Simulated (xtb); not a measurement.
The aim was a calculation of N (SMILES [N+]), charge +1, triplet with GFN2-xTB in xtb 6.7.1.

xtb was given this input:
```
$ xtb mol.xyz --gfn 2 --chrg 1 --uhf 2 --iterations 3 --json

# file mol.xyz
1

N      0.00000000     0.00000000     0.00000000
```

The log (banner, timings and long lists left out):

```
          :  electronic temp.          300.0000000     K    :
          :  accuracy                    1.0000000          :
          :  -> integral cutoff          0.2500000E+02      :
          :  -> integral neglect         0.1000000E-07      :
          :  -> SCF convergence          0.1000000E-05 Eh   :
          :  -> wf. convergence          0.1000000E-03 e    :
          :  Broyden damping             0.4000000          :
          :  net charge                          1          :
          :  unpaired electrons                  2          :
          ...................................................

 iter      E             dE          RMSdq      gap      omega  full diag
   1     -1.9109804 -0.191098E+01  0.113E+01    0.00       0.0  T
   2     -1.9109804  0.000000E+00  0.905E+00    0.00       0.0  T
   3     -1.9109804  0.000000E+00  0.697E+00    0.00       0.0  T

   *** convergence criteria cannot be satisfied within 3 iterations ***

         #    Occupation            Energy/Eh            Energy/eV
      -------------------------------------------------------------
         1        2.0000           -1.1017708             -29.9807
         2        0.6667           -0.9432411             -25.6669
         3        0.6667           -0.9432411             -25.6669 (HOMO)
         4        0.6667           -0.9432411             -25.6669 (LUMO)
      -------------------------------------------------------------
                  HL-Gap            0.0000000 Eh            0.0000 eV
             Fermi-level           -0.9825443 Eh          -26.7364 eV

 transition dipole moment (au) for excitation:           2           3
ERROR STOP

Error termination. Backtrace:
     X       Y       Z
   0.0000   0.0000   0.0000  total (au/Debye):    0.000   0.000
 dE (eV)             :    0.000
 oscillator strength :  0.00000E+00

########################################################################
[ERROR] Program stopped due to fatal error
-3- Single point calculation terminated
-2- xtb_calculator_singlepoint: Electronic structure method terminated
-1- scf: Self consistent charge iterator did not converge
########################################################################

abnormal termination of xtb
```

Task: Diagnose this run.

Result: --iterations 3 is too few SCF cycles. The run doesn't converge: `-1- scf: Self consistent charge iterator did not converge`. Mend: leave the default.
```diff
-$ xtb mol.xyz --gfn 2 --chrg 1 --uhf 2 --iterations 3 --json
+$ xtb mol.xyz --gfn 2 --chrg 1 --uhf 2 --json
```
The mended run converges to -1.91098 Eh.
